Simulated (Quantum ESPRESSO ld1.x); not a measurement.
All-electron atom: Ra II in [Rn] 7s1. All-electron calculation, scalar-relativistic Kohn-Sham, LDA (Slater exchange, Perdew-Zunger correlation), spin-polarised, spherical densities, point nucleus; open shells are filled with parallel spins first. Program: ld1.x of Quantum ESPRESSO 7.5.

Radial electron density D(r) = 4 pi r^2 rho(r):

```
   r/bohr * D(r) (the largest magnitude, 169, reaches the edge; | marks zero)
 0.002964 |                    *
 0.004114 |                            *
 0.005711 |                                   *
 0.007928 |                                       *
  0.01101 |                                       *
  0.01528 |                                    *
  0.02138 |                                    *
  0.02968 |                                            *
   0.0412 |                                                      *
  0.05719 |                                                  *
  0.07939 |                                           *
   0.1102 |                                                  *
    0.153 |                                               *
   0.2141 |                               *
   0.2972 |                                    *
   0.4126 |                           *
   0.5727 |            *
   0.7951 |         *
    1.104 |    *
    1.532 |  *
    2.144 |*
    2.976 *
    4.132 *
    5.735 *
    7.962 *
    11.05 *
```

D(r) has 4 maxima, at r = 0.00930, 0.0450, 0.125, 0.314 bohr, and minima at 0.0185, 0.0800, 0.225 bohr, inside which lie 1.85, 10.93, 30.16 electrons.

Run time: the calculation behind this took 1 s (wall time) on one thread (processor not recorded).
